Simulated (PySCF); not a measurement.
Cost against size for one kind of job: GIAO PBE0/pcSseg-1 NMR shielding, non-relativistic, gas phase in PySCF; work: shieldings, ring-centre shieldings, charges and field gradients. Hardware: an Arm Neoverse V1 with one thread, shared host. The host was shared with other jobs, so the times are rough. Peak memory is the resident size of the whole Python process, interpreter and libraries included.

| species (SMILES) | atoms | electrons | basis functions | SCF cycles | wall time | peak memory |
| --- | --- | --- | --- | --- | --- | --- |
| C/C=C1\[SiH2][C@@H](OC)[C@H]1F | 20 | 78 | 215 | 14 | ? | ? |
| CC[C@H]1C[Si@](F)(C=O)C1 | 20 | 78 | 215 | 14 | 48 s | 1.0 GiB |
| C[Si@@H]1C[C@@]12COC[C@@H]2F | 20 | 78 | 215 | 14 | 48 s | 1.0 GiB |
| [CH3][GeH2][N]([SiH3])C1=CCC1 | 21 | 96 | 232 | 12 | ? | ? |
| [CH3][GeH2][C@H]1C=C(C(N)=O)C1 | 20 | 94 | 232 | 13 | ? | ? |

Problem. Estimate the withheld figures.

Solution. `C/C=C1\[SiH2][C@@H](OC)[C@H]1F`: 48 s, 0.97 GiB; `[CH3][GeH2][N]([SiH3])C1=CCC1`: 60 s, 1.0 GiB; `[CH3][GeH2][C@H]1C=C(C(N)=O)C1`: 65 s, 1.1 GiB.
